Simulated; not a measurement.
Results at the PBE0-D4/def2-TZVP geometry: LUMO energy (PBE0/def2-TZVPP) 1.20 eV; HOMO–LUMO gap (ωB97M-V/def2-TZVPP) 11.15 eV; LUMO energy (PBE/def2-TZVPP) 0.40 eV.

(1) Which molecule gave them?
A. `Cl/C=C/Cl`
B. `CCC#CCC`
C. `CCc1cccc(C(=O)O)c1`
D. `CC1CCCCN1`

## Answers

(1) D. The others give `CCc1cccc(C(=O)O)c1`: -1.40, 9.98, -2.26; `Cl/C=C/Cl`: -0.63, 10.99, -1.58; `CCC#CCC`: 1.13, 11.90, 0.24.

Wall-clock times of runs on species here: PBE0-D4/def2-TZVP vibrational analysis (2 runs), 38 s to 3.6 min each. They ran on 2 to 4 threads of AMD EPYC 7R13 or Arm Neoverse V1, plus one NVIDIA H100 GPU for one of the runs. Shared hosts and GPUs; development build.
